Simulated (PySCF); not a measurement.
**Finite-field polarisability of P⁻ (phosphorus, charge -1)**

[Ne] 3s2 3p4, high-spin 3P determinant. Computed with PySCF 2.14 in aug-cc-pwCVTZ (8s7p5d3f, 75 functions), with the non-relativistic Hamiltonian (point nucleus). Frozen: [Ne]. Energy changes in a uniform field (μhartree):

| axis | F (au) | HF | MP2 | CCSD | CCSD(T) |
| --- | --- | --- | --- | --- | --- |
| x | 0.002 | -102.701 | -109.254 | -109.473 | -111.513 |
| x | 0.004 | -411.044 | -437.296 | -438.196 | -446.370 |
| y | 0.0015 | -98.599 | -105.534 | -106.245 | -109.166 |
| y | 0.003 | -395.109 | -422.032 | -425.396 | -436.955 |

By symmetry the remaining axis equals x.

Question: Derive α along x at CCSD(T) from the two fields.

Answer: With ΔE = −αF²/2 − γF⁴/24, α = −(16 ΔE(F) − ΔE(2F))/(6F²) = 55.74 bohr³.

Question: And the mean polarisability at each level?

Answer: The components xx, yy, zz at CCSD(T) are 55.74, 97.01, 55.74, the third axis being equal by symmetry to one of the two computed. Means: HF 63.42, MP2 67.68, CCSD 67.95, CCSD(T) 69.50 bohr³.

The polarisability of an anion needs two sets of diffuse s and p functions; this basis lacks them, so these values show the method and not the converged property.
